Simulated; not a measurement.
Computed with an electronic-structure code on PBE0-D4/def2-TZVP structures; ΔE is electronic, products minus reactants. CCSD(T)/CBS adds triple-zeta CCSD(T) − MP2 to the extrapolated MP2 energy (def2 sets, frozen cores). Functionals use def2-TZVPP. One conformer a species, not always the lowest.

Reaction (redistribution): `BNC` + `CCN([SiH3])P` → `BN([SiH3])CC` + `CNP`

Problem. Is it downhill or uphill in electronic energy at CCSD(T)/CBS, and by how much? (Estimate.)

Solution. The program gave: Uphill: ΔE = +0.24 eV.

Problem. What do these levels give: r2SCAN-D4, PBE, r2SCAN, PBE0, MP2/def2-TZVPP, HF/CBS(def2)? (Estimate.)

Solution. Computed: r2SCAN-D4 0.25, PBE 0.24, r2SCAN 0.24, PBE0 0.23, MP2/def2-TZVPP 0.25, HF/CBS(def2) 0.17 eV.

Largest T1 diagnostic among the species: 0.012.

The D4 term adds +0.04 eV with B3LYP and +0.02 eV with PBE0; it sums over pairs of atoms, weighted by their polarisabilities, and B3LYP, whose exchange is more repulsive, gets the larger term. In def2-TZVPP, CCSD(T) changes the Hartree–Fock value by +0.07 eV (the triples alone add +0.01 eV) and MP2 changes it by +0.08 eV.

B3LYP here is the variant with VWN-RPA as its local correlation; programs differ in this.

Wall-clock times of runs on species here: PBE0-D4/def2-TZVP vibrational analysis (3 runs), 28 s to 7.2 min each. They ran on 2 to 4 threads of various Arm Neoverse and Intel Xeon processors. Shared hosts; development build.
